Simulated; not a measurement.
input.yaml

```yaml
crystal:
  periodic: [false, false, false]
  atoms:
    - { symbol: Si, position_ang: [-0.021744, -0.077046, 0.202863] }
    - { symbol: S, position_ang: [2.036788, -0.183578, -0.534093] }
    - { symbol: "N", position_ang: [-0.746777, -0.715077, -1.245664] }
    - { symbol: H, position_ang: [-0.102246, -0.76707, -2.035648] }
    - { symbol: O, position_ang: [-0.416063, 1.524382, 0.763386] }
    - { symbol: O, position_ang: [-0.48143, -1.074606, 1.538937] }
    - { symbol: H, position_ang: [2.576514, 0.947799, 0.079102] }
    - { symbol: H, position_ang: [-1.647258, -1.177008, -1.331042] }
    - { symbol: H, position_ang: [-0.694691, 2.212411, 0.116925] }
    - { symbol: H, position_ang: [-0.503195, -0.690206, 2.445334] }
basis:
  gaussian: { orbitals: "6-31G" }
hamiltonian:
  xc: blyp
relax:
  f_tol: 0.03
  max_steps: 50
```

Launched with:

```bash
$ dft run input.yaml --threads 1 --pin off --max-ram 2048MiB --backend cpu --events-out ev --progress --plain --runs-dir out
```

Hardware: 1 thread of AMD EPYC 7R43 64-Core Processor (Zen 3) (shared host).

Roughly how long does this run take, and how much memory?

44 s, with a peak of 0.17 GiB, for 7 ionic steps.
